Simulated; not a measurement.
Geometry optimisation, RKS PBE/def2-SVP.

Input file:

```yaml
crystal:
  periodic: [false, false, false]
  atoms:
    - { symbol: Ti, position_ang: [0.331101, -0.444009, -0.505553] }
    - { symbol: "N", position_ang: [-0.028847, -0.011676, 2.700865] }
    - { symbol: H, position_ang: [-0.882334, -0.093444, 3.270173] }
    - { symbol: H, position_ang: [0.652261, 0.503958, 3.275241] }
    - { symbol: Cl, position_ang: [1.949989, 0.238083, -1.819301] }
    - { symbol: Cl, position_ang: [-0.826541, 1.412791, -0.152232] }
    - { symbol: Cl, position_ang: [-1.057891, -1.813038, -1.504463] }
    - { symbol: "N", position_ang: [1.319228, -1.732263, 0.679229] }
    - { symbol: H, position_ang: [0.822462, -2.632429, 0.746374] }
    - { symbol: Si, position_ang: [2.952916, -1.70067, 1.333455] }
    - { symbol: H, position_ang: [3.557175, -3.080491, 1.274052] }
    - { symbol: H, position_ang: [3.781803, -0.727296, 0.548137] }
    - { symbol: H, position_ang: [2.960356, -1.262801, 2.780593] }
    - { symbol: H, position_ang: [0.365322, -0.970215, 2.583829] }
basis:
  gaussian: { orbitals: def2-SVP }
hamiltonian:
  xc: pbe
relax:
  f_tol: 0.03
  max_steps: 50
```

Command:

```bash
$ dft run input.yaml --threads 4 --pin off --max-ram 5120MiB --backend cpu --events-out ev --progress --plain --runs-dir out
```

Where does it end, and by what steps?

The run ended unconverged. After 49 steps the energy has fallen by 1.127 eV; H9 moved furthest, 1.93 Å. Joined: Ti1–N2 (3.26 → 2.32 Å).

| step | energy less start (eV) | largest force component (eV/Å) | accepted |
| --- | --- | --- | --- |
| 0 | 0.0000 | 1.017 | yes |
| 2 | -0.1667 | 0.696 | yes |
| 4 | -0.2724 | 1.185 | yes |
| 6 | -0.6080 | 0.355 | yes |
| 8 | -0.7338 | 0.474 | yes |
| 10 | -0.8730 | 0.181 | yes |
| 12 | -0.9877 | 0.238 | yes |
| 14 | -1.0544 | 0.142 | yes |
| 16 | -1.0800 | 0.186 | yes |
| 18 | -1.0902 | 0.048 | yes |
| 20 | -1.0929 | 0.073 | yes |
| 22 | -1.0951 | 0.087 | yes |
| 24 | -1.0969 | 0.101 | yes |
| 26 | -1.1003 | 0.080 | yes |
| 28 | -1.1022 | 0.099 | yes |
| 30 | -1.1043 | 0.060 | yes |
| 32 | -1.1057 | 0.068 | yes |
| 34 | -1.1071 | 0.134 | yes |
| 36 | -1.1093 | 0.191 | yes |
| 38 | -1.1112 | 0.159 | yes |
| 40 | -1.1140 | 0.208 | yes |
| 42 | -1.1174 | 0.051 | yes |
| 44 | -1.1199 | 0.141 | yes |
| 46 | -1.1239 | 0.110 | yes |
| 48 | -1.1257 | 0.111 | yes |
| 49 | -1.1267 | 0.080 | yes |

```xyz
14
Properties=species:S:1:pos:R:3
Ti 0.514 -0.429 0.198
N -0.801 -0.371 2.111
H -1.656 0.134 1.830
H -0.383 0.164 2.886
Cl 1.826 -0.491 -1.604
Cl 0.322 1.800 0.449
Cl -1.227 -1.651 -0.531
N 1.746 -1.291 1.325
H 1.423 -1.586 2.256
Si 3.442 -1.723 0.998
H 3.558 -2.775 -0.070
H 4.251 -0.517 0.616
H 3.988 -2.284 2.288
H -1.106 -1.293 2.460
```

Time of the run: 91 s on 4 threads of Intel(R) Xeon(R) 6975P-C (Granite Rapids), with other jobs on the host, peak memory 0.32 GiB.
